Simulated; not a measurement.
## Molecular dynamics of BClFH2N

The input (input.yaml):

```yaml
crystal:
  periodic: [false, false, false]
  atoms:
    - { symbol: B, position_ang: [-0.084643, 0.039347, -0.018452] }
    - { symbol: Cl, position_ang: [-0.002061, -0.423372, 1.696408] }
    - { symbol: F, position_ang: [1.028128, 0.429785, -0.606045] }
    - { symbol: "N", position_ang: [-1.276589, -0.005797, -0.723404] }
    - { symbol: H, position_ang: [-2.140448, -0.294197, -0.316461] }
    - { symbol: H, position_ang: [-1.326187, 0.254233, -1.687046] }
basis:
  gaussian: { orbitals: def2-SVP }
hamiltonian:
  xc: hf
md:
  timestep: 1.0
  n_steps: 500
  ensemble: nvt_langevin
  temperature: 500.0
  initial_velocities: maxwell_boltzmann
  seed: 704174
  friction: 0.005
  masses: [{ species: H, mass: 2.014 }]
```

Command:

```bash
$ dft run input.yaml --threads 1 --pin off --max-ram 2048MiB --backend cpu --events-out ev --progress --plain --runs-dir out
```

It starts from a relaxed structure.

Output, in part (step lines, the closing report, with atoms numbered from 0):

```
md step     0: t =     0.00 fs  T =   416.7 K  F+E_penalty+E_count = -17391.21143496 eV  E_kin = 0.323150 eV  (35 SCF iters)
md step     1: t =     1.00 fs  T =   392.9 K  F+E_penalty+E_count = -17391.18810334 eV  E_kin = 0.304745 eV  (36 SCF iters)
md step     2: t =     2.00 fs  T =   340.5 K  F+E_penalty+E_count = -17391.13330903 eV  E_kin = 0.264096 eV  (36 SCF iters)
md step     3: t =     3.00 fs  T =   308.2 K  F+E_penalty+E_count = -17391.07367588 eV  E_kin = 0.239028 eV  (37 SCF iters)
md step     4: t =     4.00 fs  T =   259.1 K  F+E_penalty+E_count = -17391.03879750 eV  E_kin = 0.200922 eV  (37 SCF iters)
md step     5: t =     5.00 fs  T =   283.2 K  F+E_penalty+E_count = -17391.03415638 eV  E_kin = 0.219610 eV  (37 SCF iters)
md step     6: t =     6.00 fs  T =   268.2 K  F+E_penalty+E_count = -17391.03550947 eV  E_kin = 0.208012 eV  (36 SCF iters)
md step     7: t =     7.00 fs  T =   210.8 K  F+E_penalty+E_count = -17391.00889031 eV  E_kin = 0.163475 eV  (36 SCF iters)
[... lines left out ...]
md step   497: t =   497.00 fs  T =   369.8 K  F+E_penalty+E_count = -17390.94550825 eV  E_kin = 0.286786 eV  (36 SCF iters)
md step   498: t =   498.00 fs  T =   351.6 K  F+E_penalty+E_count = -17390.93765415 eV  E_kin = 0.272688 eV  (37 SCF iters)
md step   499: t =   499.00 fs  T =   319.0 K  F+E_penalty+E_count = -17390.91671499 eV  E_kin = 0.247431 eV  (38 SCF iters)
md step   500: t =   500.00 fs  T =   287.7 K  F+E_penalty+E_count = -17390.90147898 eV  E_kin = 0.223136 eV  (36 SCF iters)
Total energy: -17390.90147898 eV, -639.1038413762 hartree
Atom 0 at     0.375209    -0.388713     0.388560 Å, force     0.472883     0.851912     1.280284 eV/Å
Atom 1 at     0.814478    -1.513722     1.705614 Å, force    -0.205991    -0.619969    -0.277983 eV/Å
Atom 2 at     0.885836     0.805395     0.662141 Å, force    -0.383648     0.026657    -1.176193 eV/Å
Atom 3 at    -0.458871    -0.741552    -0.662540 Å, force    -1.670633     0.518228    -0.859063 eV/Å
Atom 4 at    -1.007264    -1.563081    -0.483672 Å, force     0.311337    -0.196331    -0.234080 eV/Å
Atom 5 at    -0.990752    -0.134028    -1.319697 Å, force     1.476051    -0.580498     1.267036 eV/Å
Dipole moment:    -0.515710    -0.074266    -0.470275 e Å
```

The steps, from the saved trajectory:

```
time (fs)  T (K)  potential energy less start (eV)
        0    417                             0.000
       16    161                             0.253
       32    234                             0.284
       48    312                             0.161
       64    370                             0.159
       80    243                             0.319
       96    293                             0.220
      112    434                             0.147
      128    370                             0.208
      144    411                             0.202
      160    336                             0.189
      176    397                             0.131
      192    337                             0.236
      208    241                             0.279
      224    585                             0.094
      240    434                             0.222
      256    333                             0.280
      272    459                             0.107
      288    257                             0.269
      304    316                             0.204
      320    393                             0.139
      336    456                             0.173
      352    583                             0.206
      368    239                             0.347
      384    501                             0.177
      400    503                             0.231
      416    205                             0.460
      432    508                             0.164
      448    480                             0.194
      464    226                             0.354
      480    481                             0.204
      496    352                             0.283
```

All steps were run. The mean temperature of the second half is 23 % below the set value. A run of 0.5 ps of so small a system gives no equilibrium averages.

The same pairs are bonded in the first frame and the last. Pairs count as bonded within 1.25 times the sum of covalent radii (0.12 Å more for H–H).

Last frame:

```xyz
6
Properties=species:S:1:pos:R:3
B 0.375 -0.389 0.389
Cl 0.815 -1.514 1.706
F 0.886 0.805 0.662
N -0.459 -0.742 -0.662
H -1.007 -1.563 -0.484
H -0.991 -0.134 -1.320
```

Time of the run: 6 min on 1 thread of Arm Neoverse V1, on a shared host, peak memory 0.11 GiB.
